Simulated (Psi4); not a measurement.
Someone meant to run Psi4 with CAM-B3LYP/STO-3G on GeI$_{2}$, charge -1, doublet, at a GFN2-xTB geometry (a state made from the parent by changing its charge; the spin is typed, not shown lowest) (all electrons, no relativity) (a gas-phase anion, which may not be bound at this level).

Here is a job for Psi4.
```
memory 2 GB

molecule {
-1 2
  Ge    0.00262673   -0.01192623    1.28932309
  I     1.10279430   -1.88448564   -0.40894272
  I    -1.10438024    1.89168638   -0.36951650
}

set basis sto-3g
set scf_type pk

energy('cam-b3lyp')
print_variables()
```

The log (banner, timings and long lists left out):

```
  Energy threshold   = 1.00e-06
  Density threshold  = 1.00e-06
  Integral threshold = 1.00e-12

  ==> Primary Basis <==

  Basis Set: STO-3G
    Blend: STO-3G
    Number of shells: 30
    Number of basis functions: 72
    Number of Cartesian functions: 77
    Spherical Harmonics?: true
    Max angular momentum: 2

Traceback (most recent call last):
  File "psi4", line 375, in <module>
  File "<string>", line 24, in <module>
  File "site-packages/psi4/driver/driver.py", line 533, in energy
  File "site-packages/psi4/driver/procrouting/proc.py", line 2760, in run_scf
  File "site-packages/psi4/driver/procrouting/proc.py", line 1939, in scf_helper
  File "site-packages/psi4/driver/procrouting/proc.py", line 1438, in scf_wavefunction_factory

RuntimeError:
Fatal Error: RHF: RHF reference is only for singlets.
The most recent 5 function calls were:

psi::PsiException::PsiException(std::__cxx11::basic_string<char, std::char_traits<char>, std::allocator<char> >, char const*, int)

Printing out the relevant lines from the Psithon --> Python processed input file:
      I    -1.10438024    1.89168638   -0.36951650
    """)
    core.IO.set_default_namespace("")
    core.set_global_option("BASIS", "sto-3g")
    core.set_global_option("SCF_TYPE", "pk")
--> energy('cam-b3lyp')
    print_variables()

!----------------------------------------------------------------------------------!
!                                                                                  !
! Fatal Error: RHF: RHF reference is only for singlets.                            !
! The most recent 5 function calls were:                                           !
! psi::PsiException::PsiException(std::__cxx11::basic_string<char,                 !
!     std::char_traits<char>, std::allocator<char> >, char const*, int)            !
!                                                                                  !
!----------------------------------------------------------------------------------!
```

Q: Find the mistake and give the fix.

A: The reference was left at its restricted default for an open shell. The program stops before any SCF cycle: `Fatal Error: RHF: RHF reference is only for singlets.`. Mend: set reference uhf or uks.
```diff
 set basis sto-3g
+set reference uks
 set scf_type pk
```
The mended run converges to -15759.18993 Eh.
